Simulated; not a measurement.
Results at the PBE0-D4/def2-TZVP geometry: HOMO energy (PBE0/def2-TZVPP) -6.90 eV; HOMO energy (PBE/def2-TZVPP) -5.82 eV; size of the dipole moment (B3LYP/def2-TZVPP) 2.52 D.

Question: Which molecule gave them?
A. `[NH2][Ti]1234([NH2])([NH2])[C@@H]5[C@H]1[C@H]2[C@]3([SiH3])[C@@H]54`
B. `[CH3][Zr]12345678([F])([C@H]9[C@@H]1[C@@H]2[C@@H]3[C@H]94)[C@H]1[C@@H]5[C@@H]6[C@@H]7[C@H]18`
C. `[CH3][Hf]1234([NH2])([OH])[C@H]5[C@@H]1[C@@H]2[C@@H]3[C@H]54`
D. `[C@H]12[C@@H]3[C@@H]4[C@@H]5[C@H]1[Cu]2345`

Answer: B. The others give `[C@H]12[C@@H]3[C@@H]4[C@@H]5[C@H]1[Cu]2345`: -5.67, -4.52, 2.52; `[CH3][Hf]1234([NH2])([OH])[C@H]5[C@@H]1[C@@H]2[C@@H]3[C@H]54`: -6.80, -5.52, 1.90; `[NH2][Ti]1234([NH2])([NH2])[C@@H]5[C@H]1[C@H]2[C@]3([SiH3])[C@@H]54`: -6.63, -5.42, 1.16.

B3LYP here is the variant with VWN-RPA as its local correlation; programs differ in this.

Wall-clock time of a run on species here: PBE0-D4/def2-TZVP vibrational analysis, 4.8 min. It ran on 4 threads of Arm Neoverse V1. Shared host; development build.
